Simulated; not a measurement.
FGeH$_{5}$O$_{2}$Si (`[OH][Ge]([OH])([F])[SiH3]`). The species carries charge 0 and has multiplicity 1.

Z-matrix (Å, degrees):
```
Ge
O 1 1.758
F 1 1.747 2 108.8
O 1 1.768 2 107.2 3 -111.0
Si 1 2.379 2 110.1 3 120.5
H 2 0.962 1 112.3 3 77.0
H 4 0.961 1 111.7 2 131.1
H 5 1.483 1 107.9 2 -176.2
H 5 1.482 1 108.5 2 -56.2
H 5 1.482 1 108.3 2 64.2
```

**Question.** List the harmonic frequencies (cm⁻¹, unscaled) at PBE0-D4/def2-TZVP. (Best estimate.)

**Answer.** Computed: 76, 103, 114, 159, 199, 229, 247, 308, 369, 519, 523, 677, 719, 740, 863, 905, 918, 933, 934, 2240, 2258, 2262, 3874, 3885.

**Question.** Is this a minimum?

**Answer.** Yes, all 24 modes are real.

**Question.** Give the ideal-gas thermochemistry at 298.15 K and 1 bar (rigid rotor, harmonic oscillator; point group C1, symmetry number 1).

**Answer.** Zero-point energy 143.9 kJ/mol; H(298) − E = 170.0 kJ/mol; entropy 388.9 J/(mol·K), of which translation 171.9, rotation 115.9, vibration 101.1; G(298) − E = 54.0 kJ/mol. Modes under 100 cm⁻¹ are hindered rotations or soft bends, so the harmonic entropy is rough.

**Question.** And at 400, 500, 600, 800 and 1000 K?

**Answer.** 
```csv
T (K),H − E (kJ/mol),S (J/mol/K),G − E (kJ/mol)
400,184.4,430.4,12.3
500,200.1,465.5,-32.6
600,216.9,496.1,-80.7
800,252.9,547.6,-185.2
1000,291.0,590.2,-299.2
```

Wall-clock times of runs on this molecule (10 atoms): PBE0-D4/def2-TZVP relaxation, 28 s; PBE0-D4/def2-TZVP vibrational analysis, 2.4 min. They ran on 4 threads of Arm Neoverse V2. The hosts were shared with other jobs. The program was a development build.
